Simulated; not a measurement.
## Molecular dynamics of AlClH6SSi2

The input (input.yaml):

```yaml
crystal:
  periodic: [false, false, false]
  atoms:
    - { symbol: Al, position_ang: [-1.535481, 0.99184, 0.315266] }
    - { symbol: Si, position_ang: [-0.125434, -0.828821, 0.595163] }
    - { symbol: S, position_ang: [1.278822, -1.335089, 2.135482] }
    - { symbol: Si, position_ang: [1.00777, -0.312022, -1.335861] }
    - { symbol: Cl, position_ang: [-0.324477, 1.467548, -1.614153] }
    - { symbol: H, position_ang: [-1.299446, 2.053348, 1.382319] }
    - { symbol: H, position_ang: [-2.912793, 0.879135, -0.290714] }
    - { symbol: H, position_ang: [-0.677248, -2.152537, 0.306954] }
    - { symbol: H, position_ang: [1.147774, -0.169101, 2.864985] }
    - { symbol: H, position_ang: [2.389741, 0.175066, -1.371103] }
    - { symbol: H, position_ang: [0.690001, -0.893799, -2.637428] }
basis:
  gaussian: { orbitals: STO-3G }
hamiltonian:
  xc: b3lyp
md:
  timestep: 1.0
  n_steps: 250
  ensemble: nvt_nose_hoover
  temperature: 1000.0
  initial_velocities: maxwell_boltzmann
  seed: 75345
  nose_hoover: { tau: 50.0, chain_length: 5 }
scf:
  lower_state_search: "off"
```

Run as:

```bash
$ dft run input.yaml --threads 1 --pin off --max-ram 2048MiB --backend cpu --events-out ev --progress --plain --runs-dir out
```

It goes on from the last frame of an earlier run, with new velocities.

Output, in part (one step line in 3, the closing report, with atoms numbered from 0):

```
md step     0: t =     0.00 fs  T =  1000.0 K  F+E_penalty+E_count = -45292.16532615 eV  E_kin = 1.163340 eV  conserved = -45291.00198616 eV  (12 SCF iters)
md step     3: t =     3.00 fs  T =   877.7 K  F+E_penalty+E_count = -45292.01987938 eV  E_kin = 1.021087 eV  conserved = -45290.99887612 eV  (16 SCF iters)
md step     6: t =     6.00 fs  T =   722.0 K  F+E_penalty+E_count = -45291.83811139 eV  E_kin = 0.839965 eV  conserved = -45290.99909510 eV  (16 SCF iters)
md step     9: t =     9.00 fs  T =   602.3 K  F+E_penalty+E_count = -45291.69493374 eV  E_kin = 0.700653 eV  conserved = -45290.99747421 eV  (16 SCF iters)
md step    12: t =    12.00 fs  T =   640.2 K  F+E_penalty+E_count = -45291.73617258 eV  E_kin = 0.744823 eV  conserved = -45290.99860862 eV  (16 SCF iters)
md step    15: t =    15.00 fs  T =   715.1 K  F+E_penalty+E_count = -45291.81802050 eV  E_kin = 0.831847 eV  conserved = -45291.00022744 eV  (16 SCF iters)
md step    18: t =    18.00 fs  T =   681.2 K  F+E_penalty+E_count = -45291.76856563 eV  E_kin = 0.792446 eV  conserved = -45290.99887252 eV  (16 SCF iters)
md step    21: t =    21.00 fs  T =   616.9 K  F+E_penalty+E_count = -45291.68381731 eV  E_kin = 0.717680 eV  conserved = -45290.99905281 eV  (16 SCF iters)
md step    24: t =    24.00 fs  T =   568.8 K  F+E_penalty+E_count = -45291.61478846 eV  E_kin = 0.661713 eV  conserved = -45290.99699988 eV  (16 SCF iters)
md step    27: t =    27.00 fs  T =   670.1 K  F+E_penalty+E_count = -45291.72104610 eV  E_kin = 0.779529 eV  conserved = -45290.99983006 eV  (16 SCF iters)
md step    30: t =    30.00 fs  T =   727.6 K  F+E_penalty+E_count = -45291.76797195 eV  E_kin = 0.846412 eV  conserved = -45290.99845692 eV  (16 SCF iters)
md step    33: t =    33.00 fs  T =   773.7 K  F+E_penalty+E_count = -45291.80028923 eV  E_kin = 0.900070 eV  conserved = -45290.99971254 eV  (16 SCF iters)
md step    36: t =    36.00 fs  T =   754.4 K  F+E_penalty+E_count = -45291.75084576 eV  E_kin = 0.877670 eV  conserved = -45290.99743776 eV  (16 SCF iters)
md step    39: t =    39.00 fs  T =   824.6 K  F+E_penalty+E_count = -45291.80568888 eV  E_kin = 0.959235 eV  conserved = -45290.99873169 eV  (16 SCF iters)
md step    42: t =    42.00 fs  T =   904.3 K  F+E_penalty+E_count = -45291.86559837 eV  E_kin = 1.051963 eV  conserved = -45290.99878128 eV  (16 SCF iters)
md step    45: t =    45.00 fs  T =   945.1 K  F+E_penalty+E_count = -45291.87676152 eV  E_kin = 1.099521 eV  conserved = -45290.99960149 eV  (16 SCF iters)
md step    48: t =    48.00 fs  T =   870.3 K  F+E_penalty+E_count = -45291.75098893 eV  E_kin = 1.012404 eV  conserved = -45290.99876787 eV  (16 SCF iters)
md step    51: t =    51.00 fs  T =   758.4 K  F+E_penalty+E_count = -45291.58426838 eV  E_kin = 0.882310 eV  conserved = -45290.99725982 eV  (15 SCF iters)
md step    54: t =    54.00 fs  T =   770.7 K  F+E_penalty+E_count = -45291.56460047 eV  E_kin = 0.896555 eV  conserved = -45290.99773109 eV  (15 SCF iters)
md step    57: t =    57.00 fs  T =   849.1 K  F+E_penalty+E_count = -45291.61800733 eV  E_kin = 0.987817 eV  conserved = -45290.99910324 eV  (16 SCF iters)
md step    60: t =    60.00 fs  T =   843.8 K  F+E_penalty+E_count = -45291.56899994 eV  E_kin = 0.981657 eV  conserved = -45290.99832264 eV  (16 SCF iters)
md step    63: t =    63.00 fs  T =   794.9 K  F+E_penalty+E_count = -45291.47052726 eV  E_kin = 0.924687 eV  conserved = -45290.99824317 eV  (16 SCF iters)
md step    66: t =    66.00 fs  T =   738.2 K  F+E_penalty+E_count = -45291.36261920 eV  E_kin = 0.858807 eV  conserved = -45290.99507098 eV  (16 SCF iters)
md step    69: t =    69.00 fs  T =   905.0 K  F+E_penalty+E_count = -45291.51827339 eV  E_kin = 1.052785 eV  conserved = -45290.99832570 eV  (16 SCF iters)
md step    72: t =    72.00 fs  T =  1062.9 K  F+E_penalty+E_count = -45291.65169575 eV  E_kin = 1.236547 eV  conserved = -45290.99778349 eV  (16 SCF iters)
md step    75: t =    75.00 fs  T =  1174.4 K  F+E_penalty+E_count = -45291.73047431 eV  E_kin = 1.366227 eV  conserved = -45290.99904383 eV  (16 SCF iters)
md step    78: t =    78.00 fs  T =  1105.0 K  F+E_penalty+E_count = -45291.59937083 eV  E_kin = 1.285491 eV  conserved = -45290.99770414 eV  (16 SCF iters)
md step    81: t =    81.00 fs  T =   914.6 K  F+E_penalty+E_count = -45291.33879385 eV  E_kin = 1.064043 eV  conserved = -45290.99638928 eV  (16 SCF iters)
md step    84: t =    84.00 fs  T =   738.9 K  F+E_penalty+E_count = -45291.10488597 eV  E_kin = 0.859561 eV  conserved = -45290.99578606 eV  (16 SCF iters)
md step    87: t =    87.00 fs  T =   638.4 K  F+E_penalty+E_count = -45290.96605170 eV  E_kin = 0.742629 eV  conserved = -45290.99583410 eV  (16 SCF iters)
md step    90: t =    90.00 fs  T =   615.2 K  F+E_penalty+E_count = -45290.91930860 eV  E_kin = 0.715724 eV  conserved = -45290.99581446 eV  (16 SCF iters)
md step    93: t =    93.00 fs  T =   685.4 K  F+E_penalty+E_count = -45290.98123888 eV  E_kin = 0.797385 eV  conserved = -45290.99498222 eV  (16 SCF iters)
md step    96: t =    96.00 fs  T =   884.7 K  F+E_penalty+E_count = -45291.19300342 eV  E_kin = 1.029256 eV  conserved = -45290.99700806 eV  (16 SCF iters)
md step    99: t =    99.00 fs  T =  1021.8 K  F+E_penalty+E_count = -45291.32801093 eV  E_kin = 1.188744 eV  conserved = -45290.99610198 eV  (16 SCF iters)
md step   102: t =   102.00 fs  T =  1138.6 K  F+E_penalty+E_count = -45291.44348377 eV  E_kin = 1.324562 eV  conserved = -45290.99849117 eV  (16 SCF iters)
md step   105: t =   105.00 fs  T =  1077.1 K  F+E_penalty+E_count = -45291.35063199 eV  E_kin = 1.253053 eV  conserved = -45290.99606435 eV  (16 SCF iters)
md step   108: t =   108.00 fs  T =   995.8 K  F+E_penalty+E_count = -45291.24192565 eV  E_kin = 1.158422 eV  conserved = -45290.99640759 eV  (16 SCF iters)
md step   111: t =   111.00 fs  T =   902.2 K  F+E_penalty+E_count = -45291.11981489 eV  E_kin = 1.049588 eV  conserved = -45290.99468996 eV  (16 SCF iters)
md step   114: t =   114.00 fs  T =   935.2 K  F+E_penalty+E_count = -45291.14960262 eV  E_kin = 1.087907 eV  conserved = -45290.99638813 eV  (16 SCF iters)
md step   117: t =   117.00 fs  T =   969.5 K  F+E_penalty+E_count = -45291.17949345 eV  E_kin = 1.127856 eV  conserved = -45290.99654336 eV  (16 SCF iters)
md step   120: t =   120.00 fs  T =   935.1 K  F+E_penalty+E_count = -45291.13039772 eV  E_kin = 1.087859 eV  conserved = -45290.99675917 eV  (15 SCF iters)
md step   123: t =   123.00 fs  T =   807.2 K  F+E_penalty+E_count = -45290.97273182 eV  E_kin = 0.939087 eV  conserved = -45290.99630217 eV  (15 SCF iters)
md step   126: t =   126.00 fs  T =   679.4 K  F+E_penalty+E_count = -45290.81446150 eV  E_kin = 0.790353 eV  conserved = -45290.99421728 eV  (16 SCF iters)
md step   129: t =   129.00 fs  T =   712.6 K  F+E_penalty+E_count = -45290.84643399 eV  E_kin = 0.828965 eV  conserved = -45290.99597022 eV  (15 SCF iters)
md step   132: t =   132.00 fs  T =   791.6 K  F+E_penalty+E_count = -45290.92795974 eV  E_kin = 0.920845 eV  conserved = -45290.99565156 eV  (14 SCF iters)
md step   135: t =   135.00 fs  T =   928.0 K  F+E_penalty+E_count = -45291.07559109 eV  E_kin = 1.079567 eV  conserved = -45290.99703004 eV  (16 SCF iters)
md step   138: t =   138.00 fs  T =   965.1 K  F+E_penalty+E_count = -45291.10542314 eV  E_kin = 1.122715 eV  conserved = -45290.99738628 eV  (16 SCF iters)
md step   141: t =   141.00 fs  T =   838.0 K  F+E_penalty+E_count = -45290.94303658 eV  E_kin = 0.974896 eV  conserved = -45290.99565710 eV  (16 SCF iters)
md step   144: t =   144.00 fs  T =   693.3 K  F+E_penalty+E_count = -45290.76224228 eV  E_kin = 0.806523 eV  conserved = -45290.99441983 eV  (16 SCF iters)
md step   147: t =   147.00 fs  T =   702.6 K  F+E_penalty+E_count = -45290.76191365 eV  E_kin = 0.817376 eV  conserved = -45290.99460946 eV  (16 SCF iters)
md step   150: t =   150.00 fs  T =   830.3 K  F+E_penalty+E_count = -45290.89779217 eV  E_kin = 0.965967 eV  conserved = -45290.99596946 eV  (16 SCF iters)
md step   153: t =   153.00 fs  T =   944.7 K  F+E_penalty+E_count = -45291.01372580 eV  E_kin = 1.098973 eV  conserved = -45290.99595827 eV  (16 SCF iters)
md step   156: t =   156.00 fs  T =   945.2 K  F+E_penalty+E_count = -45290.99658198 eV  E_kin = 1.099571 eV  conserved = -45290.99665356 eV  (16 SCF iters)
md step   159: t =   159.00 fs  T =   847.7 K  F+E_penalty+E_count = -45290.86331250 eV  E_kin = 0.986209 eV  conserved = -45290.99370805 eV  (16 SCF iters)
md step   162: t =   162.00 fs  T =   862.8 K  F+E_penalty+E_count = -45290.86666642 eV  E_kin = 1.003729 eV  conserved = -45290.99652695 eV  (16 SCF iters)
md step   165: t =   165.00 fs  T =   799.3 K  F+E_penalty+E_count = -45290.77370421 eV  E_kin = 0.929808 eV  conserved = -45290.99454995 eV  (16 SCF iters)
md step   168: t =   168.00 fs  T =   772.3 K  F+E_penalty+E_count = -45290.72599075 eV  E_kin = 0.898485 eV  conserved = -45290.99513886 eV  (16 SCF iters)
md step   171: t =   171.00 fs  T =   768.4 K  F+E_penalty+E_count = -45290.70212226 eV  E_kin = 0.893895 eV  conserved = -45290.99354968 eV  (16 SCF iters)
md step   174: t =   174.00 fs  T =   889.9 K  F+E_penalty+E_count = -45290.82353264 eV  E_kin = 1.035235 eV  conserved = -45290.99361322 eV  (16 SCF iters)
md step   177: t =   177.00 fs  T =  1135.0 K  F+E_penalty+E_count = -45291.08705283 eV  E_kin = 1.320352 eV  conserved = -45290.99697536 eV  (16 SCF iters)
md step   180: t =   180.00 fs  T =  1222.6 K  F+E_penalty+E_count = -45291.15917171 eV  E_kin = 1.422257 eV  conserved = -45290.99499693 eV  (16 SCF iters)
md step   183: t =   183.00 fs  T =  1209.0 K  F+E_penalty+E_count = -45291.11887327 eV  E_kin = 1.406513 eV  conserved = -45290.99614786 eV  (16 SCF iters)
md step   186: t =   186.00 fs  T =  1098.8 K  F+E_penalty+E_count = -45290.96682914 eV  E_kin = 1.278325 eV  conserved = -45290.99430911 eV  (16 SCF iters)
md step   189: t =   189.00 fs  T =  1017.7 K  F+E_penalty+E_count = -45290.85383265 eV  E_kin = 1.183880 eV  conserved = -45290.99455689 eV  (16 SCF iters)
md step   192: t =   192.00 fs  T =  1000.0 K  F+E_penalty+E_count = -45290.81462493 eV  E_kin = 1.163365 eV  conserved = -45290.99329987 eV  (16 SCF iters)
md step   195: t =   195.00 fs  T =  1094.0 K  F+E_penalty+E_count = -45290.91054124 eV  E_kin = 1.272713 eV  conserved = -45290.99771183 eV  (16 SCF iters)
md step   198: t =   198.00 fs  T =  1010.6 K  F+E_penalty+E_count = -45290.79154000 eV  E_kin = 1.175698 eV  conserved = -45290.99300768 eV  (16 SCF iters)
md step   201: t =   201.00 fs  T =   983.1 K  F+E_penalty+E_count = -45290.74463888 eV  E_kin = 1.143636 eV  conserved = -45290.99395476 eV  (17 SCF iters)
md step   204: t =   204.00 fs  T =  1002.7 K  F+E_penalty+E_count = -45290.75153345 eV  E_kin = 1.166486 eV  conserved = -45290.99380294 eV  (17 SCF iters)
md step   207: t =   207.00 fs  T =  1107.4 K  F+E_penalty+E_count = -45290.85595373 eV  E_kin = 1.288314 eV  conserved = -45290.99282967 eV  (16 SCF iters)
md step   210: t =   210.00 fs  T =  1328.2 K  F+E_penalty+E_count = -45291.09734906 eV  E_kin = 1.545158 eV  conserved = -45290.99532383 eV  (16 SCF iters)
md step   213: t =   213.00 fs  T =  1405.4 K  F+E_penalty+E_count = -45291.16935010 eV  E_kin = 1.634922 eV  conserved = -45290.99428748 eV  (16 SCF iters)
md step   216: t =   216.00 fs  T =  1443.7 K  F+E_penalty+E_count = -45291.20278573 eV  E_kin = 1.679530 eV  conserved = -45290.99551912 eV  (16 SCF iters)
md step   219: t =   219.00 fs  T =  1349.4 K  F+E_penalty+E_count = -45291.08437149 eV  E_kin = 1.569779 eV  conserved = -45290.99425425 eV  (16 SCF iters)
md step   222: t =   222.00 fs  T =  1168.5 K  F+E_penalty+E_count = -45290.87015488 eV  E_kin = 1.359353 eV  conserved = -45290.99343998 eV  (16 SCF iters)
md step   225: t =   225.00 fs  T =  1049.6 K  F+E_penalty+E_count = -45290.73065551 eV  E_kin = 1.221049 eV  conserved = -45290.99327250 eV  (16 SCF iters)
md step   228: t =   228.00 fs  T =  1020.9 K  F+E_penalty+E_count = -45290.69638229 eV  E_kin = 1.187617 eV  conserved = -45290.99289574 eV  (16 SCF iters)
md step   231: t =   231.00 fs  T =  1071.0 K  F+E_penalty+E_count = -45290.75534823 eV  E_kin = 1.245956 eV  conserved = -45290.99374968 eV  (16 SCF iters)
md step   234: t =   234.00 fs  T =  1154.9 K  F+E_penalty+E_count = -45290.85323613 eV  E_kin = 1.343486 eV  conserved = -45290.99365801 eV  (16 SCF iters)
md step   237: t =   237.00 fs  T =  1254.0 K  F+E_penalty+E_count = -45290.97125491 eV  E_kin = 1.458867 eV  conserved = -45290.99417155 eV  (16 SCF iters)
md step   240: t =   240.00 fs  T =  1304.0 K  F+E_penalty+E_count = -45291.03310273 eV  E_kin = 1.516985 eV  conserved = -45290.99286151 eV  (16 SCF iters)
md step   243: t =   243.00 fs  T =  1430.9 K  F+E_penalty+E_count = -45291.19293805 eV  E_kin = 1.664597 eV  conserved = -45290.99576066 eV  (16 SCF iters)
md step   246: t =   246.00 fs  T =  1362.5 K  F+E_penalty+E_count = -45291.12697918 eV  E_kin = 1.585082 eV  conserved = -45290.99407837 eV  (16 SCF iters)
md step   249: t =   249.00 fs  T =  1245.0 K  F+E_penalty+E_count = -45291.00843304 eV  E_kin = 1.448416 eV  conserved = -45290.99359987 eV  (16 SCF iters)
md step   250: t =   250.00 fs  T =  1237.9 K  F+E_penalty+E_count = -45291.00922767 eV  E_kin = 1.440086 eV  conserved = -45290.99585159 eV  (16 SCF iters)
Total energy: -45291.00944517 eV, -1664.4138977611 hartree
Atom 0 at    -1.676342     0.982842     0.285128 Å, force    -1.100861    -1.687674     0.443888 eV/Å
Atom 1 at    -0.378879    -1.020500     0.419169 Å, force     2.696059    -0.140866     2.017939 eV/Å
Atom 2 at     1.399027    -0.974728     1.951266 Å, force    -2.772122    -0.290142    -0.687848 eV/Å
Atom 3 at     1.054083    -0.472635    -1.324799 Å, force    -1.072769     0.932648     1.769748 eV/Å
Atom 4 at    -0.126917     1.486920    -1.306636 Å, force     0.677675     0.774649    -1.066052 eV/Å
Atom 5 at    -1.959282     1.640579     1.620846 Å, force     0.660370     0.351249    -0.440210 eV/Å
Atom 6 at    -2.864012     0.798133    -0.620777 Å, force     0.080380     0.120642     0.030876 eV/Å
Atom 7 at    -0.720545    -2.459706     0.431206 Å, force     0.041397     0.476789    -0.336115 eV/Å
Atom 8 at     0.504366    -1.274358     2.963142 Å, force     0.717218     0.156452    -0.240311 eV/Å
Atom 9 at     2.312108     0.291940    -1.152817 Å, force    -0.262883    -0.978332    -0.420511 eV/Å
Atom 10 at     0.835880    -1.190793    -2.540391 Å, force     0.335535     0.284587    -1.071405 eV/Å
Dipole moment:     0.270644    -0.295134    -0.382775 e Å
```

All steps were run. The conserved energy stayed within 0.94 meV per atom of its start (net change 0.56 meV per atom), so the integration is sound. A run of 0.25 ps of so small a system gives no equilibrium averages. Limits of this set-up: minimal basis.

The same pairs are bonded in the first frame and the last. Pairs count as bonded within 1.25 times the sum of covalent radii (0.12 Å more for H–H).

Last frame:

```xyz
11
Properties=species:S:1:pos:R:3
Al -1.676 0.983 0.285
Si -0.379 -1.020 0.419
S 1.399 -0.975 1.951
Si 1.054 -0.473 -1.325
Cl -0.127 1.487 -1.307
H -1.959 1.641 1.621
H -2.864 0.798 -0.621
H -0.721 -2.460 0.431
H 0.504 -1.274 2.963
H 2.312 0.292 -1.153
H 0.836 -1.191 -2.540
```

Run time: 10 min on 1 thread of Arm Neoverse V1, on a shared host, peak memory 0.11 GiB.
